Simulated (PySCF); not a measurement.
PySCF job for Si(F)2(OH)(SH) (F₂H₂OSSi), SMILES O[Si](F)(F)S, B3LYP/def2-TZVP. Geometry optimised at PBE0-D3(BJ)/def2-SVP. The values are those of a single conformer.

```python
import numpy as np
from pyscf import gto, scf, dft, lo
from pyscf.data import radii
from pyscf.prop.polarizability import rks as pol

mol = gto.M(
    atom='''
    O     0.17466002    1.66705884    0.55664916
    Si   -0.24556932    0.22097489   -0.07565153
    F    -0.48695417    0.28460383   -1.66210062
    F    -1.67396324   -0.20223180    0.53806472
    S     1.28005231   -1.17661801    0.28148849
    H    -0.52772000    2.30568718    0.71822070
    H     1.53583008   -0.65126654    1.50021487
    ''',
    basis='def2-TZVP',
    charge=0,
    spin=0,
    max_memory=1600,
    verbose=4,
)
mf = dft.RKS(mol, xc='b3lyp').density_fit(auxbasis='def2-universal-jkfit')
mf.grids.level = 3
mf.conv_tol = 1e-10
mf.max_cycle = 100
mf.kernel()
mf.analyze()

# [left out here: the lines that compute and print the populations, bond orders, multipoles, ESP charges and polarizability]
```

It prints:

```
PySCF version 2.14.0

[INPUT] verbose = 4
[INPUT] num. atoms = 7
[INPUT] num. electrons = 58
[INPUT] charge = 0
[INPUT] spin (= nelec alpha-beta = 2S) = 0
[INPUT] symmetry False subgroup None
[INPUT] Mole.unit = angstrom
[INPUT] Symbol           X                Y                Z      unit          X                Y                Z       unit  Magmom
[INPUT]  1 O      0.174660020000   1.667058840000   0.556649160000 AA    0.330059602711   3.150284641135   1.051914459869 Bohr   0.0
[INPUT]  2 Si    -0.245569320000   0.220974890000  -0.075651530000 AA   -0.464058759396   0.417582022506  -0.142960672604 Bohr   0.0
[INPUT]  3 F     -0.486954170000   0.284603830000  -1.662100620000 AA   -0.920210016515   0.537823292702  -3.140914963270 Bohr   0.0
[INPUT]  4 F     -1.673963240000  -0.202231800000   0.538064720000 AA   -3.163332066190  -0.382162715678   1.016794958091 Bohr   0.0
[INPUT]  5 S      1.280052310000  -1.176618010000   0.281488490000 AA    2.418948291017  -2.223485792131   0.531936153317 Bohr   0.0
[INPUT]  6 H     -0.527720000000   2.305687180000   0.718220700000 AA   -0.997246270455   4.357117299121   1.357240419993 Bohr   0.0
[INPUT]  7 H      1.535830080000  -0.651266540000   1.500214870000 AA    2.902298225069  -1.230715394693   2.834995232300 Bohr   0.0

nuclear repulsion = 319.514552663534
number of shells = 67
number of NR pGTOs = 280
number of NR cGTOs = 179
basis = def2-TZVP
ecp = {}


[settings echo left out]
init E= -964.604733721351
  HOMO = -0.311092292145133  LUMO = -0.0451376516055348  gap/eV = 7.23699
cycle= 1 E= -964.029833244523  delta_E= 0.575  |g|= 1.06  |ddm|= 2.32
  HOMO = -0.229845713610372  LUMO = -0.0110793621423901  gap/eV = 5.95294
cycle= 2 E= -963.746368857373  delta_E= 0.283  |g|= 1.72  |ddm|= 1.25
  HOMO = -0.281622525343394  LUMO = -0.0104214183035124  gap/eV = 7.37976
cycle= 3 E= -964.209277080804  delta_E= -0.463  |g|= 0.0765  |ddm|= 0.785
  HOMO = -0.298728617897233  LUMO = -0.0111961057457247  gap/eV = 7.82416
[...]
MO #101 energy= 2.03115155625889   occ= 0
MO #102 energy= 2.08479852320021   occ= 0
MO #103 energy= 2.11023114428753   occ= 0
MO #104 energy= 2.14458961784215   occ= 0
MO #105 energy= 2.16262732241718   occ= 0
MO #106 energy= 2.17565459449718   occ= 0
MO #107 energy= 2.22457600708984   occ= 0
MO #108 energy= 2.27733562332256   occ= 0
MO #109 energy= 2.36853612147105   occ= 0
MO #110 energy= 2.38167911459894   occ= 0
MO #111 energy= 2.44215149526642   occ= 0
MO #112 energy= 2.47344440157255   occ= 0
MO #113 energy= 2.48617961303571   occ= 0
MO #114 energy= 2.53982332621384   occ= 0
MO #115 energy= 2.55028910390939   occ= 0
MO #116 energy= 2.56377307140949   occ= 0
MO #117 energy= 2.60729758476839   occ= 0
MO #118 energy= 2.63209578525224   occ= 0
MO #119 energy= 2.69521385421281   occ= 0
MO #120 energy= 2.75312474360891   occ= 0
MO #121 energy= 2.87699070730916   occ= 0
MO #122 energy= 2.88942799022307   occ= 0
MO #123 energy= 3.27842044277152   occ= 0
MO #124 energy= 3.28808447550766   occ= 0
MO #125 energy= 3.29310623935936   occ= 0
MO #126 energy= 3.30313841908254   occ= 0
MO #127 energy= 3.34969294121887   occ= 0
MO #128 energy= 3.62340470358451   occ= 0
MO #129 energy= 3.71692835521147   occ= 0
MO #130 energy= 3.78850647095593   occ= 0
MO #131 energy= 3.9828369307676    occ= 0
MO #132 energy= 4.04000786014947   occ= 0
MO #133 energy= 5.10864930108901   occ= 0
MO #134 energy= 5.11578804638098   occ= 0
MO #135 energy= 5.17348248144477   occ= 0
MO #136 energy= 5.18477145348589   occ= 0
MO #137 energy= 5.38114845739705   occ= 0
MO #138 energy= 5.41888901086545   occ= 0
MO #139 energy= 6.13497445511685   occ= 0
MO #140 energy= 6.21377147815979   occ= 0
MO #141 energy= 6.22333845901129   occ= 0
MO #142 energy= 6.35421421507698   occ= 0
MO #143 energy= 6.43742066880813   occ= 0
MO #144 energy= 6.4886285422911    occ= 0
MO #145 energy= 6.53167611772395   occ= 0
MO #146 energy= 6.75840302385262   occ= 0
MO #147 energy= 6.82980854401636   occ= 0
MO #148 energy= 6.83826019694931   occ= 0
MO #149 energy= 6.84380669740158   occ= 0
MO #150 energy= 6.84609396094197   occ= 0
MO #151 energy= 6.84995423202581   occ= 0
MO #152 energy= 6.86271655003215   occ= 0
MO #153 energy= 6.86349948848854   occ= 0
MO #154 energy= 6.88369915868311   occ= 0
MO #155 energy= 6.89833956405057   occ= 0
MO #156 energy= 6.90956275774877   occ= 0
MO #157 energy= 6.92280879449844   occ= 0
MO #158 energy= 6.95748526089838   occ= 0
MO #159 energy= 7.01891065268717   occ= 0
MO #160 energy= 7.19038513904299   occ= 0
MO #161 energy= 7.23892873809791   occ= 0
MO #162 energy= 8.27081660936168   occ= 0
MO #163 energy= 8.28444864655235   occ= 0
MO #164 energy= 8.30005102753099   occ= 0
MO #165 energy= 8.34588711879623   occ= 0
MO #166 energy= 8.54800113362288   occ= 0
MO #167 energy= 8.5510988306115    occ= 0
MO #168 energy= 8.58450762186851   occ= 0
MO #169 energy= 8.63880585491744   occ= 0
MO #170 energy= 8.66570527747465   occ= 0
MO #171 energy= 8.81403835284451   occ= 0
MO #172 energy= 8.83844585914851   occ= 0
MO #173 energy= 8.92292273776183   occ= 0
MO #174 energy= 9.13376661696059   occ= 0
MO #175 energy= 11.6012688855103   occ= 0
MO #176 energy= 18.6968555167401   occ= 0
MO #177 energy= 43.4020941661559   occ= 0
MO #178 energy= 56.8177006388237   occ= 0
MO #179 energy= 56.8897002086339   occ= 0
 ** Mulliken pop on meta-lowdin orthogonal AOs  **
 ** Mulliken pop  **
pop of  0 O 1s            1.99994
pop of  0 O 2s            1.63198
pop of  0 O 3s            0.00313
pop of  0 O 4s            0.00122
pop of  0 O 5s            0.00012
pop of  0 O 2px           1.69410
pop of  0 O 2py           1.55103
pop of  0 O 2pz           1.83304
pop of  0 O 3px           0.00303
pop of  0 O 3py           0.00440
pop of  0 O 3pz           0.00430
pop of  0 O 4px           0.00070
pop of  0 O 4py           0.00133
pop of  0 O 4pz           0.00054
pop of  0 O 3dxy          0.00410
pop of  0 O 3dyz          0.00195
pop of  0 O 3dz^2         0.00254
pop of  0 O 3dxz          0.00214
pop of  0 O 3dx2-y2       0.00285
pop of  0 O 4dxy          0.00028
pop of  0 O 4dyz          0.00036
pop of  0 O 4dz^2         0.00033
pop of  0 O 4dxz          0.00020
pop of  0 O 4dx2-y2       0.00040
pop of  0 O 4f-3          0.00024
pop of  0 O 4f-2          0.00017
pop of  0 O 4f-1          0.00026
pop of  0 O 4f+0          0.00018
pop of  0 O 4f+1          0.00012
pop of  0 O 4f+2          0.00015
pop of  0 O 4f+3          0.00023
pop of  1 Si 1s           1.99999
pop of  1 Si 2s           1.99964
pop of  1 Si 3s           0.75192
pop of  1 Si 4s           0.01157
pop of  1 Si 5s           0.00066
pop of  1 Si 2px          1.99987
pop of  1 Si 2py          1.99988
pop of  1 Si 2pz          1.99987
pop of  1 Si 3px          0.52813
pop of  1 Si 3py          0.55978
pop of  1 Si 3pz          0.46275
pop of  1 Si 4px          0.01632
pop of  1 Si 4py          0.01325
pop of  1 Si 4pz          0.01359
pop of  1 Si 5px          0.00205
pop of  1 Si 5py          0.00209
pop of  1 Si 5pz          0.00277
pop of  1 Si 6px          0.00018
pop of  1 Si 6py          0.00021
pop of  1 Si 6pz          0.00024
pop of  1 Si 3dxy         0.01644
pop of  1 Si 3dyz         0.01642
pop of  1 Si 3dz^2        0.01454
pop of  1 Si 3dxz         0.01415
pop of  1 Si 3dx2-y2      0.01464
pop of  1 Si 4dxy         0.00454
pop of  1 Si 4dyz         0.00348
pop of  1 Si 4dz^2        0.00598
pop of  1 Si 4dxz         0.00410
pop of  1 Si 4dx2-y2      0.00435
pop of  1 Si 4f-3         0.00150
pop of  1 Si 4f-2         0.00053
pop of  1 Si 4f-1         0.00194
pop of  1 Si 4f+0         0.00126
pop of  1 Si 4f+1         0.00213
pop of  1 Si 4f+2         0.00031
pop of  1 Si 4f+3         0.00183
pop of  2 F 1s            1.99996
pop of  2 F 2s            1.84321
pop of  2 F 3s            0.00268
pop of  2 F 4s            0.00053
pop of  2 F 5s            0.00007
pop of  2 F 2px           1.92104
pop of  2 F 2py           1.91928
pop of  2 F 2pz           1.79085
pop of  2 F 3px           0.00195
pop of  2 F 3py           0.00228
pop of  2 F 3pz           0.00042
pop of  2 F 4px           0.00021
pop of  2 F 4py           0.00019
pop of  2 F 4pz           0.00148
pop of  2 F 3dxy          0.00009
pop of  2 F 3dyz          0.00205
pop of  2 F 3dz^2         0.00491
pop of  2 F 3dxz          0.00223
pop of  2 F 3dx2-y2       0.00010
pop of  2 F 4dxy          0.00002
pop of  2 F 4dyz          0.00033
pop of  2 F 4dz^2         0.00089
pop of  2 F 4dxz          0.00037
pop of  2 F 4dx2-y2       0.00002
pop of  2 F 4f-3          0.00000
pop of  2 F 4f-2          0.00001
pop of  2 F 4f-1          0.00007
pop of  2 F 4f+0          0.00018
pop of  2 F 4f+1          0.00008
pop of  2 F 4f+2          0.00001
pop of  2 F 4f+3          0.00000
pop of  3 F 1s            1.99996
pop of  3 F 2s            1.84618
pop of  3 F 3s            0.00299
pop of  3 F 4s            0.00054
pop of  3 F 5s            0.00008
pop of  3 F 2px           1.81590
pop of  3 F 2py           1.91472
pop of  3 F 2pz           1.90305
pop of  3 F 3px           0.00102
pop of  3 F 3py           0.00213
pop of  3 F 3pz           0.00138
pop of  3 F 4px           0.00124
pop of  3 F 4py           0.00029
pop of  3 F 4pz           0.00039
pop of  3 F 3dxy          0.00209
pop of  3 F 3dyz          0.00054
pop of  3 F 3dz^2         0.00116
pop of  3 F 3dxz          0.00270
pop of  3 F 3dx2-y2       0.00266
pop of  3 F 4dxy          0.00036
pop of  3 F 4dyz          0.00009
pop of  3 F 4dz^2         0.00021
pop of  3 F 4dxz          0.00047
pop of  3 F 4dx2-y2       0.00048
pop of  3 F 4f-3          0.00007
pop of  3 F 4f-2          0.00004
pop of  3 F 4f-1          0.00001
pop of  3 F 4f+0          0.00004
pop of  3 F 4f+1          0.00005
pop of  3 F 4f+2          0.00007
pop of  3 F 4f+3          0.00006
pop of  4 S 1s            1.99999
pop of  4 S 2s            1.99968
pop of  4 S 3s            1.71077
pop of  4 S 4s            0.00248
pop of  4 S 5s            0.00021
pop of  4 S 2px           1.99988
pop of  4 S 2py           1.99989
pop of  4 S 2pz           1.99986
pop of  4 S 3px           1.56855
pop of  4 S 3py           1.64990
pop of  4 S 3pz           1.28109
pop of  4 S 4px           0.00452
pop of  4 S 4py           0.00174
pop of  4 S 4pz           0.00864
pop of  4 S 5px           0.00043
pop of  4 S 5py           0.00044
pop of  4 S 5pz           0.00031
pop of  4 S 6px           0.00025
pop of  4 S 6py           0.00021
pop of  4 S 6pz           0.00020
pop of  4 S 3dxy          0.01285
pop of  4 S 3dyz          0.00812
pop of  4 S 3dz^2         0.00833
pop of  4 S 3dxz          0.00200
pop of  4 S 3dx2-y2       0.00561
pop of  4 S 4dxy          0.00048
pop of  4 S 4dyz          0.00023
pop of  4 S 4dz^2         0.00053
pop of  4 S 4dxz          0.00038
pop of  4 S 4dx2-y2       0.00049
pop of  4 S 4f-3          0.00076
pop of  4 S 4f-2          0.00049
pop of  4 S 4f-1          0.00023
pop of  4 S 4f+0          0.00029
pop of  4 S 4f+1          0.00045
pop of  4 S 4f+2          0.00015
pop of  4 S 4f+3          0.00063
pop of  5 H 1s            0.61850
pop of  5 H 2s            0.00715
pop of  5 H 3s            0.00628
pop of  5 H 2px           0.00111
pop of  5 H 2py           0.00090
pop of  5 H 2pz           0.00140
pop of  6 H 1s            0.86350
pop of  6 H 2s            0.00830
pop of  6 H 3s            0.00154
pop of  6 H 2px           0.00085
pop of  6 H 2py           0.00115
pop of  6 H 2pz           0.00359
 [note: PySCF takes these on meta-Lowdin orbitals]
 ** Mulliken atomic charges  **
charge of    0O =     -0.74536
charge of    1Si =      1.52710
charge of    2F =     -0.49550
charge of    3F =     -0.50093
charge of    4S =     -0.27104
charge of    5H =      0.36466
charge of    6H =      0.12106
Dipole moment(X, Y, Z, Debye):  0.17457,  1.22841,  1.53983
Mulliken charges [-0.5009  0.8818 -0.3022 -0.309  -0.2646  0.3311  0.1638] spin [0. 0. 0. 0. 0. 0. 0.]
lowdin charges [-0.0904 -0.4068  0.0202  0.0098  0.2071  0.1898  0.0703] spin [0. 0. 0. 0. 0. 0. 0.]
meta_lowdin charges [-0.7454  1.5271 -0.4955 -0.5009 -0.271   0.3647  0.1211] spin [0. 0. 0. 0. 0. 0. 0.]
IAO charges [-0.7952  1.655  -0.5305 -0.5338 -0.2943  0.3828  0.116 ] spin [0. 0. 0. 0. 0. 0. 0.]
bond order O1-Si2: Mayer 1.234, Wiberg (Lowdin) 1.717
bond order Si2-F3: Mayer 1.110, Wiberg (Lowdin) 1.714
bond order Si2-F4: Mayer 1.097, Wiberg (Lowdin) 1.697
bond order Si2-S5: Mayer 1.217, Wiberg (Lowdin) 1.677
bond order O1-H6: Mayer 0.868, Wiberg (Lowdin) 1.005
bond order Si2-H6: Mayer 0.031, Wiberg (Lowdin) 0.110
bond order Si2-H7: Mayer 0.024, Wiberg (Lowdin) 0.111
bond order S5-H7: Mayer 0.934, Wiberg (Lowdin) 0.993
dipole / D [0.1746 1.2284 1.5398] traceless quadrupole (Buckingham) / D A [[-3.0442 -5.9229  1.8763]
 [-5.9229  3.9242  2.1014]
 [ 1.8763  2.1014 -0.88  ]]
ESP charges [-0.6994  0.7681 -0.2199 -0.2941 -0.2363  0.4816  0.2   ]
Isotropic polarizability 42.5340877834
Polarizability anisotropy 5.22915739018
```

The calculation finished and met its thresholds. The polarizabilities are in bohr³. The anisotropy that PySCF prints is built from the diagonal elements of the tensor alone, so it depends on the axes. Here the off-diagonal elements are large (xy −6.74, xz 2.52, yz 0.36 bohr³), and the true, rotation-invariant anisotropy is much larger than the printed 5.23.
